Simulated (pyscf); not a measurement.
**H₃C–CH(CH₃)–Al(Cl)–Cl (SMILES C[CH](C)[Al]([Cl])[Cl]), singlet**

Gas-phase minimum from PySCF at ωB97X-D3(BJ)/def2-SVP, one conformer. 

```xyz
13

C     -1.3120    -0.3495     0.4288
C     -0.2395    -0.0375    -0.6269
C     -0.4633    -0.8160    -1.9330
Al    -0.0519     1.8740    -0.9388
Cl    -0.5296     3.2834     0.5374
Cl     0.6557     2.6251    -2.7636
H     -1.1327     0.1863     1.3745
H     -1.3431    -1.4298     0.6546
H     -2.3182    -0.0635     0.0772
H      0.7426    -0.3446    -0.2133
H      0.3241    -0.6149    -2.6767
H     -1.4279    -0.5514    -2.3993
H     -0.4813    -1.9042    -1.7474
```

Bonded distances (Å): C1–C2 1.537, C1–H7 1.102, C1–H8 1.104, C1–H9 1.104, C2–C3 1.537, C2–Al4 1.946, C2–H10 1.109, C3–H11 1.102, C3–H12 1.104, C3–H13 1.104, Al4–Cl5 2.096, Al4–Cl6 2.096. Angles (°): C2–C1–H7 112.2, C2–C1–H8 111.0, C2–C1–H9 111.4, H7–C1–H8 107.8, H7–C1–H9 107.2, H8–C1–H9 107.0, C1–C2–C3 112.3, C1–C2–Al4 112.1, C1–C2–H10 107.8, C3–C2–Al4 112.0, C3–C2–H10 107.8, Al4–C2–H10 104.3, C2–C3–H11 112.2, C2–C3–H12 111.4 (the first ones only).

Properties at ωB97X-D3(BJ)/def2-SVP:

| Property | Result |
|---|---|
| Harmonic wavenumbers, unscaled | 12, 91, 117, 149, 228, 248, 255, 282, 382, 439, 622, 651, 912, 926, 977, 993, 1125, 1190, 1252, 1321, 1405, 1420, 1468, 1485, 1486, 1493, 3028, 3047, 3047, 3128, 3128, 3152, 3152 cm⁻¹ |
| Zero-point energy | 60.9 kcal/mol |
| Rotational symmetry number | 1 |
| Entropy of this conformer at 298 K and 1 atm, rigid rotor and harmonic oscillator, modes under 100 cm⁻¹ raised to 100 | 389.6 J/(mol K) |
| Dipole moment | 2.13 D |

Single-point totals, which compare only within one level:

| level | total energy (hartree) |
|---|---|
| ωB97X-D3(BJ)/def2-TZVP | -1281.70622 |
| PBE/def2-TZVP | -1280.90449 |
| r²SCAN/def2-TZVP | -1281.43087 |
| B3LYP-D3(BJ)/def2-TZVP | -1281.67054 |
| PBE0-D3(BJ)/def2-TZVP | -1281.03832 |
| M06-2X/def2-TZVP | -1281.48574 |
| ωB97M-D3(BJ)/def2-TZVP | -1281.76891 |

The lowest mode is so soft that the shape along it may change with the basis. Soft torsions are taken as harmonic, which can shift the entropy by several J/(mol K).
